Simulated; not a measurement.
Species: O2+. Configuration: [He] 2s2 2p2.

All-electron calculation, Dirac Kohn-Sham, exchange-only B88, spin-unpolarised, spherical densities, finite nucleus; open shells fill j = l - 1/2 first; Fermi nuclear charge, rms radius 2.6991 fm. Program: a radial shooting solver on a logarithmic mesh with Libxc functionals.

Energy parts (eV):
| part | energy |
|---|---|
| total | -1987.571 |
| kinetic | 1990.837 |
| electron-nucleus | -4511.403 |
| Hartree | 727.792 |
| exchange | -194.797 |

Orbitals (lengths in bohr, moments of r in powers of bohr):
| orbital | occ. | eigenvalue (eV) | <r^4> |
|---|---|---|---|
| 1s1/2 | 2 | -557.2741 | 0.007538 |
| 2s1/2 | 2 | -57.2279 | 2.913 |
| 2p1/2 | 2 | -42.2630 | 3.403 |
| 2p3/2 | 0 | -42.2100 | 3.417 |

The highest occupied level is 2p1/2 at -42.263 eV. The electron density at the nucleus is 326 e/bohr^3. The density falls to 0.001 e/bohr^3 at r = 2.58 bohr.

The calculation behind this took 0.06 s on one thread (processor not recorded).
